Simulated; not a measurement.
Species: Cf XL. Configuration: [Kr] 4d10 4f13 (the NIST ground configuration).

Method: scalar-relativistic Kohn-Sham, exchange-only LDA, spin-polarised, spherical densities, point nucleus; open shells are filled with parallel spins first (spin-orbit coupling, left out, can overturn this in heavy ions); computed with a radial shooting solver on a logarithmic mesh with Libxc functionals.

Energy parts (hartree):
part                   energy
total             -32123.4336
kinetic            39155.9731
electron-nucleus  -79473.1017
Hartree             8645.2508
exchange            -451.5558

Orbitals (lengths in bohr, moments of r in powers of bohr; <r^-3> diverges for s and p1/2; r(max) is where P^2 peaks):
orbital  occ.  eigenvalue (hartree)  <r^-3>    r(max)
1s up       1             -5039.453       -  0.007190
1s down     1             -5039.453       -  0.007190
2s up       1             -1006.459       -   0.04363
2s down     1             -1006.456       -   0.04363
2p up       3             -824.5175   62560   0.03806
2p down     3             -824.5143   62560   0.03806
3s up       1             -295.3795       -    0.1240
3s down     1             -295.3261       -    0.1240
3p up       3             -245.5919   15640    0.1284
3p down     3             -245.5344   15650    0.1284
3d up       5             -207.0613    1635    0.1052
3d down     5             -207.0152    1636    0.1052
4s up       1             -112.0141       -    0.2733
4s down     1             -111.9363       -    0.2733
4p up       3             -95.45619    4448    0.2945
4p down     3             -95.38422    4445    0.2945
4d up       5             -80.58611   437.6    0.2951
4d down     5             -80.51546   437.2    0.2951
4f up       7             -65.67862   103.7    0.2495
4f down     6             -65.59824   103.6    0.2496
5s up       0             -56.78624       -    0.5294
5s down     0             -56.74856       -    0.5295
5p up       0             -50.33066    1602    0.5752
5p down     0             -50.29764    1600    0.5754

The highest occupied level is 4f down at -1785.0 eV. Summed over all electrons, <r^2> = 3.677 bohr^2, which gives a Langevin (diamagnetic) susceptibility term of -2.91 x 10^-6 cm^3/mol. For comparison, the ionisation energy in NIST's Atomic Spectra Database is 1700 eV (theoretical). In exact Kohn-Sham theory the highest level is minus the ionisation energy, but local and semilocal functionals leave it too shallow, through self-interaction and a potential that decays too fast; potentials with the right tail come closer. Spin moment in Bohr magnetons: 1.

The calculation behind this took 0.25 s of wall time on one thread (processor not recorded).
